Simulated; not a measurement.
The numbers below are computed, except where a source is named.
The radium ion Ra2+ inside a hard spherical wall (all orbitals vanish at R), configuration held at [Rn] and not refilled when levels cross. Level of theory: scalar-relativistic Kohn-Sham, PBE, spin-unpolarised, spherical densities, finite nucleus; Fermi nuclear charge, rms radius 5.7211 fm (a radial shooting solver on a logarithmic mesh with Libxc functionals). Eigenvalues in eV, with the zero of energy where the potential of the charges vanishes at infinity; a dash marks a level that is unbound or too diffuse for the functional's potential to be trusted. A positive occupied level is held by the wall or, in an anion where self-interaction has pushed it up, behind a barrier. The pressure on the wall is -dE/dV.

R (bohr)	E (hartree)	kinetic (hartree)	e(5p)	e(5d)	e(6s)	e(6p)	e(7s, empty)	e(6d, empty)	pressure (GPa)
free	-24962.3763	28827.135	-172.06	-81.610	-47.193	-28.664	-12.583	-11.675	0
20	-24962.3763	28827.135	-172.06	-81.610	-47.193	-28.664	-12.583	-11.675	< 0.0001
12	-24962.3763	28827.135	-172.06	-81.610	-47.193	-28.664	-12.583	-11.674	< 0.0001
8	-24962.3763	28827.135	-172.06	-81.609	-47.192	-28.663	-12.476	-11.637	0.00123
7	-24962.3761	28827.137	-172.05	-81.602	-47.186	-28.657	-12.198	-11.534	0.0195
5	-24962.3564	28827.343	-171.59	-81.149	-46.817	-28.266	-8.231	-9.883	4.24
4	-24962.1895	28828.614	-169.41	-79.055	-45.130	-26.259	2.121	-5.185	60.0
2.5	-24957.1356	28853.521	-147.49	-58.570	-22.776	4.115	99.902	44.073	4600

Run times: 8 timed runs behind this took 0.14 to 0.16 s of wall time each (median 0.15 s), on one thread of Arm Neoverse V2. The hosts were shared, so the times are rough.
